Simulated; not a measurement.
Trial structure: HfI4 (intended: SMILES [I][Hf]([I])([I])[I]), every atom displaced at random, sigma 0.40 A.

```xyz
5

Hf    -0.1911     0.1540     0.3862
I      2.6706    -0.2604    -1.6789
I      1.0365    -0.0192     2.9038
I     -1.2580     2.4221    -0.9481
I     -2.2580    -2.2964    -0.6630
```
Charge 0, spin multiplicity 1.

Task: What does the optimisation end at, by PBE-D3(BJ)/def2-TZVP with def2 ECPs, restricted as run?

Result: After 6 energy evaluations the energy has fallen by 320.7 kJ/mol and the intended bonds are there. The end point (Td): minimum.

Final geometry:
```xyz
5

Hf     0.0002    -0.0001    -0.0002
I      2.2016    -0.3711    -1.5014
I      0.6850     0.0304     2.6012
I     -1.1472     2.3439    -0.6535
I     -1.7395    -2.0031    -0.4461
```

Spin–orbit coupling is left out, which matters for heavy atoms. Bonds are judged by distance (1.2 times the sum of covalent radii, 1.32 for bridging hydrogen, 1.5 where pieces are held stiffly; atoms across a flat four-ring of two O, N, S or halogen bridges, and doubly bridged s-block atoms, are not joined).
